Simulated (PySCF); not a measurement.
Polarisability and C₆ of Fr⁺ (francium, charge +1)

[Rn], closed-shell 1S. Computed with PySCF 2.14 in aug-cc-pVTZ-X2C, with scalar relativity by spin-free X2C-1e. Coupled (time-dependent) response in atomic units; α is the mean over directions.

```tsv
method	mean α (bohr³)	C₆ (like pair)	S(−4)
UHF	19.32	191.4	48.91
```

S(−4) is the Cauchy moment in α(ω) = α(0) + S(−4) ω² + …

α(iu) at UHF:

| u (hartree) | α(iu) (bohr³) |
| --- | --- |
| 0 | 19.32 |
| 0.0500 | 19.20 |
| 0.100 | 18.85 |
| 0.200 | 17.58 |
| 0.300 | 15.85 |
| 0.500 | 12.23 |
| 0.750 | 8.668 |
| 1.00 | 6.300 |
| 1.50 | 3.706 |
| 2.00 | 2.450 |
| 3.00 | 1.319 |
| 5.00 | 0.5645 |

For an ion, C₆ is the dispersion term alone; charge-induced terms of lower order in 1/R come first.

Spin-orbit coupling, which splits the p, d and f shells strongly at this Z, is absent.
